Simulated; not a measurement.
The numbers below are computed, except where a source is named.
All-electron atom: Mo3+ in [Kr] 4d3.

Code: a radial shooting solver on a logarithmic mesh with Libxc functionals. Model: scalar-relativistic Kohn-Sham, r2SCAN, spin-polarised, spherical densities, finite nucleus; open shells are filled with parallel spins first (spin-orbit coupling, left out, can overturn this in heavy ions); meta-GGA in the generalised Kohn-Sham scheme; Fermi nuclear charge, rms radius 4.4091 fm.

Energy parts (hartree):
| part | energy |
|---|---|
| total | -4047.44520 |
| kinetic | 4173.45269 |
| electron-nucleus | -9707.84890 |
| Hartree | 1610.03411 |
| exchange-correlation | -123.08310 |

Orbitals (lengths in bohr, moments of r in powers of bohr):
orbital  occ.  eigenvalue (hartree)     <r^2>
1s down     1             -731.2572  0.001670
1s up       1             -731.2562  0.001670
2s up       1             -104.7726   0.02783
2s down     1             -104.7513   0.02782
2p up       3             -93.69641   0.02193
2p down     3             -93.68115   0.02193
3s up       1             -19.02670    0.2096
3s down     1             -19.02011    0.2097
3p up       3             -15.36315    0.2150
3p down     3             -15.35440    0.2150
3d up       5              -9.42454    0.2073
3d down     5              -9.40734    0.2071
4s up       1              -3.64726     1.378
4s down     1              -3.54790     1.360
4p up       3              -2.65957     1.689
4p down     3              -2.54760     1.662
4d up       3              -1.25058     2.964
4d down     0              -1.11253     2.934
5s up       0              -0.97431     8.001
5p up       0              -0.74079     10.94

The highest occupied level is 4d up at -34.030 eV. The density falls to 0.001 e/bohr^3 at r = 3.26 bohr. The spin density at the nucleus is -3.406 e/bohr^3 (1s 0.028, 2s -1.105, 3s 0.940, 4s -3.269). Summed over all electrons, <r^2> = 25.65 bohr^2, which gives a Langevin (diamagnetic) susceptibility term of -20.3 x 10^-6 cm^3/mol.

Cost: the calculation behind this took 0.25 s on one thread (processor not recorded).
